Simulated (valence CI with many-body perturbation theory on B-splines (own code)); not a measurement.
Rn⁸¹⁺: magnetic and hyperfine properties of the levels

Computed by relativistic CI+MBPT: three valence electrons over a frozen Dirac-Fock core [He], a basis of 11 s, 11 p, 9 d, 7 f, 5 g, 2 h, 1 i functions for each j, with the one-electron correlation potential Σ1 (screened to all orders), the two-electron term Σ2, the three-electron term Σ3, Breit, model QED; selected single and double excitations, second order for the rest (own B-spline code, finite nucleus).

No measured spectrum was set against this ion. As an estimate, large intervals hold to a few tenths of a per cent, small ones and those within an open d or f shell to about a per cent.

A/g_I is the dipole constant over the nuclear g factor μ/I (μ in nuclear magnetons, uniformly magnetised nucleus), B/Q the quadrupole constant per barn. Both hold the static response of the core; the bare values leave it out. Large factors of s and p1/2 electrons are usually good to 5 to 10 %; those of open d and f shells near neutrality can be off by tens of per cent, and small factors of p3/2, d and f electrons come from cancelling terms and can be off by a factor of two or in sign, in half-filled shells by more. B is blank for J = 1/2, where it vanishes, and for nearly pure S terms. Energies count from the lowest level.

Levels are named by their leading jj configuration (3d3/2^4 stands for four electrons in 3d with j = 3/2), which in mixed levels can hold well under half, so a name can repeat and another be missing. Letters in brackets count levels of one name in rising energy.

```csv
Level,E (eV),g,A/g_I (MHz),A/g_I bare,B/Q (MHz/b),B/Q bare
(2s^2 2p1/2) J=1/2,0,0.594,1.65e+07,1.65e+07,,
(2s 2p1/2^2) J=1/2,356,1.976,4.85e+07,4.80e+07,,
(2s^2 2p3/2) J=3/2,2949,1.283,1400000,1430000,2860000,2860000
(2s 2p1/2 2p3/2) J=3/2 [a],3202,1.598,1.11e+07,1.10e+07,2240000,2240000
(2s 2p1/2 2p3/2) J=5/2,3245,1.283,1.39e+07,1.38e+07,2610000,2610000
(2s 2p1/2 2p3/2) J=1/2,3338,1.275,-1.94e+07,-1.91e+07,,
(2s 2p1/2 2p3/2) J=3/2 [b],3339,0.963,-29400,46400,1360000,1360000
(2p1/2^2 2p3/2) J=3/2,3704,1.292,1320000,1380000,2790000,2790000
(2s 2p3/2^2) J=5/2,6168,1.406,1.09e+07,1.08e+07,239000,240000
(2s 2p3/2^2) J=1/2,6303,1.911,4.90e+07,4.85e+07,,
(2s 2p3/2^2) J=3/2,6304,1.154,-8130000,-7990000,-191000,-191000
(2p1/2 2p3/2^2) J=3/2,6590,1.421,-1710000,-1630000,95800,95900
(2p1/2 2p3/2^2) J=5/2,6612,1.146,4390000,4420000,-7180,-7190
(2p1/2 2p3/2^2) J=1/2,6685,0.594,1.66e+07,1.65e+07,,
(2p3/2^3) J=3/2,9592,1.276,1350000,1410000,-2890000,-2900000
(2s^2 3s) J=1/2,15242,1.972,1.44e+07,1.43e+07,,
(2s^2 3p1/2) J=1/2,15357,0.646,5050000,5030000,,
(2s 2p1/2 3s) J=1/2 [a],15481,2.343,2.82e+07,2.79e+07,,
(2s 2p1/2 3s) J=3/2,15513,1.507,2.67e+07,2.64e+07,-150000,-151000
(2s 2p1/2 3s) J=1/2 [b],15554,0.659,2.50e+07,2.48e+07,,
(2s 2p1/2 3p1/2) J=1/2 [a],15577,0.246,-2480000,-2390000,,
(2s 2p1/2 3p1/2) J=3/2,15609,1.062,2.36e+07,2.34e+07,-146000,-147000
(2s 2p1/2 3p1/2) J=1/2 [b],15671,1.878,4.95e+07,4.90e+07,,
(2p1/2^2 3s) J=1/2,15901,1.974,1.40e+07,1.39e+07,,
(2p1/2^2 3p1/2) J=1/2,15990,0.635,5100000,5080000,,
(2s^2 3p3/2) J=3/2,16227,1.312,436000,447000,904000,905000
(2s^2 3d3/2) J=3/2,16296,0.778,272000,272000,174000,175000
(2s 2p1/2 3p3/2) J=3/2 [a],16465,1.378,2070000,2070000,890000,891000
(2s 2p1/2 3p3/2) J=5/2,16495,1.274,1.08e+07,1.08e+07,660000,660000
(2s 2p1/2 3p3/2) J=3/2 [b],16506,1.233,7410000,7360000,299000,299000
(2s 2p1/2 3p3/2) J=1/2,16510,1.336,-2.11e+07,-2.09e+07,,
(2s 2p1/2 3d3/2) J=3/2 [a],16520,0.575,-3950000,-3900000,171000,172000
(2s^2 3d5/2) J=5/2,16523,1.203,2640000,2620000,289000,291000
(2s 2p1/2 3d3/2) J=5/2,16556,0.982,1.33e+07,1.31e+07,37300,38100
(2s 2p1/2 3d3/2) J=3/2 [b],16575,1.123,1.31e+07,1.29e+07,143000,143000
(2s 2p1/2 3d3/2) J=1/2,16580,0.445,-2.15e+07,-2.13e+07,,
(2s 2p1/2 3d5/2) J=5/2 [a],16752,1.289,2900000,2860000,189000,190000
(2s 2p1/2 3d5/2) J=7/2,16785,1.207,9470000,9390000,36300,37300
(2s 2p1/2 3d5/2) J=3/2,16799,1.136,-1.22e+07,-1.21e+07,128000,128000
(2s 2p1/2 3d5/2) J=5/2 [b],16799,1.075,1100000,1100000,269000,270000
```

The run behind this needed 1.9 min on one thread of Arm Neoverse V1. The host was shared with other jobs.
